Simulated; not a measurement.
Cost and result for the atomization energy of C3H8SSi, SMILES `CC(C)[Si]S` (13 atoms, 12 bonds).

```xyz
13

C    -0.694    1.081   -0.133
C     0.044   -0.257   -0.028
C     0.621   -0.672   -1.377
Si    1.449   -0.004    1.254
S     0.399   -0.378    3.075
H    -1.206    1.345    0.795
H    -0.009    1.901   -0.377
H    -1.442    1.045   -0.932
H    -0.656   -1.025    0.320
H     1.126   -1.640   -1.329
H     1.352    0.060   -1.737
H    -0.166   -0.745   -2.135
H    -0.818   -0.711    2.603
```

Charge 0, multiplicity 1. Geometry: relaxed with PBE0-D4/def2-TZVP. It is a higher conformer; a search finds a lower one. Program: an electronic-structure code. All runs use 4 threads of a server CPU on a shared host. Times are those of one run each, without the atoms' runs, and a repeat can differ threefold. Electronic energies, without spin–orbit coupling; frozen cores. CCSD(T)/CBS adds CCSD(T) − MP2 in def2-TZVPP to the MP2 limit, and its time is that of the two runs behind it. T1 = 0.013; the RHF reference is unstable towards UHF. B3LYP takes the VWN-RPA correlation (the form of Gaussian; ORCA's B3LYP/G).

CCSD(T)/CBS is a level of theory with its own doubt, some kJ/mol a heavy atom from the limit and from the frozen cores, so smaller differences don't rank the functionals.

```tsv
level	functions	wall time	atomization (kJ/mol)	difference from CCSD(T)/CBS	per bond
revPBE-D4/def2-TZVPP	289	2.8 s	4768.4	-10.2	-0.9
BLYP-D4/def2-TZVPP	289	2.8 s	4756.7	-21.9	-1.8
PBE0-D4/def2-TZVPP	289	4.2 s	4803.1	24.5	2.0
BHLYP-D4/def2-TZVPP	289	4.4 s	4670.9	-107.7	-9.0
B3LYP-D4/def2-TZVPP (with forces)	289	7 s	4779.3	0.7	0.1
CCSD(T)/def2-SVP	118	7.5 s	4542.0	-236.6	-19.7
B2PLYP/def2-TZVPP	289	8.5 s	4718.5	-60.1	-5.0
PBE-QIDH/def2-TZVPP	289	9.5 s	4760.9	-17.7	-1.5
B97M-V/def2-TZVPP	289	12 s	4806.7	28.1	2.3
ωB97M-V/def2-TZVPP (with forces)	289	16 s	4804.2	25.6	2.1
MP2/def2-QZVPP	551	42 s	4769.0	-9.6	-0.8
CCSD(T)/def2-TZVPP	289	4.5 min	4663.8	-114.8	-9.6
CCSD(T)/CBS(def2)	–	5.2 min	4778.6	0.0	0.0
```

From BLYP to BHLYP (50 % exact exchange), in def2-TZVPP and without D4, the atomization energy moves by −55.2 kJ/mol: exact exchange takes away binding that semilocal exchange gives to molecules. The D4 term adds +52.4 kJ/mol with B3LYP and +27.6 kJ/mol with PBE0; it sums over pairs of atoms, weighted by their polarisabilities, and B3LYP, whose exchange is more repulsive, gets the larger term. Leaving LDA and LC-ωPBE aside and taking each functional with its dispersion term where it has one, the values, not all of them listed here, spread over 191.5 kJ/mol, from BHLYP-D4 to PBE-D4. LDA lies +596.5 kJ/mol from PBE without D4, its usual overbinding.
